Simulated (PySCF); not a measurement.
Here is a job for PySCF on the cation SiH4+ at a fixed square-planar geometry, which isn't its equilibrium structure.
```python
from pyscf import gto, scf, dft
import numpy

mol = gto.M(
    atom='''
Si    0.000000   -0.000000   -0.000000
H     0.028744    1.072285    1.066288
H    -0.027528   -1.065933    1.072670
H     0.027528    1.065933   -1.072670
H    -0.028744   -1.072285   -1.066288
''',
    basis='aug-cc-pvtz',
    charge=1,
    spin=1,
    verbose=4,
)
print('smallest overlap eigenvalue', numpy.linalg.eigvalsh(mol.intor('int1e_ovlp'))[0])

mf = dft.UKS(mol)
mf.xc = 'lda,vwn'
mf = mf.density_fit(auxbasis='def2-universal-jkfit')
mf.kernel()
```

### Question
Predict the total energy from DF-SVWN5/aug-cc-pVTZ run with PySCF.

### Answer
-290.2198 Eh

### Question
What Mulliken (on the basis functions themselves) charges in atom order does DF-SVWN5/aug-cc-pVTZ give?

### Answer
Si1 1.32, H2 -0.08, H3 -0.08, H4 -0.08, H5 -0.08

### Question
Estimate the nuclear repulsion energy that DF-SVWN5/aug-cc-pVTZ returns for this input.

### Answer
20.9324 Eh

### Question
What is the computed HOMO energy (DF-SVWN5/aug-cc-pVTZ)?

### Answer
-13.00 eV

These values belong to the state on which the SCF converged, which isn't shown to be the lowest.
